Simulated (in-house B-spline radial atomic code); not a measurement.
RPA and G0W0 for Lv+, [Rn] 5f14 6d10 7s2 7p3, highest spin, as one setting changes: the highest l of the empty states. Start: r2SCAN. A dash marks a level of low quasi-particle weight. Computed with an all-electron radial atomic-structure program (B-spline basis): all electrons, scalar-relativistic (spin-free one-electron X2C), finite nucleus, each spin shell either full or empty, empty states to the listed l with an (l + 1/2)⁻⁴ tail; G0W0 by contour deformation at full frequency.

The configuration is carried over from the isoelectronic series.

Without the two-electron picture change, the correlation of inner shells comes somewhat too large for so heavy an element.

Spin-orbit coupling, left out, splits p levels strongly here.

```json
{"highest l of the empty states": "5", "RPA summed (Eh)": "-9.33", "RPA extrapolated (Eh)": "-11.335", "G0W0 level (eV)": "7p up -17.171"}
{"highest l of the empty states": "6", "RPA summed (Eh)": "-10.077", "RPA extrapolated (Eh)": "-11.359", "G0W0 level (eV)": "7p up -17.186"}
{"highest l of the empty states": "7", "RPA summed (Eh)": "?", "RPA extrapolated (Eh)": "?", "G0W0 level (eV)": "?"}
{"highest l of the empty states": "8", "RPA summed (Eh)": "?", "RPA extrapolated (Eh)": "?", "G0W0 level (eV)": "?"}
{"highest l of the empty states": "9", "RPA summed (Eh)": "-10.864", "RPA extrapolated (Eh)": "-11.246", "G0W0 level (eV)": "7p up -17.167"}
{"highest l of the empty states": "10", "RPA summed (Eh)": "-10.952", "RPA extrapolated (Eh)": "-11.218", "G0W0 level (eV)": "7p up -17.165"}
{"highest l of the empty states": "11", "RPA summed (Eh)": "-11.008", "RPA extrapolated (Eh)": "-11.196", "G0W0 level (eV)": "7p up -17.164"}
```

(1) What belongs in the row for 8?

(2) What belongs in the row for 7?

Results:

(1) RPA summed (Eh): -10.723; RPA extrapolated (Eh): -11.285; G0W0 level (eV): 7p up -17.171.

(2) RPA summed (Eh): -10.486; RPA extrapolated (Eh): -11.321; G0W0 level (eV): 7p up -17.175.

Cost: 7 timed runs behind this took 7.9 to 16 s of wall time each (median 12 s), on one thread (processor not recorded).
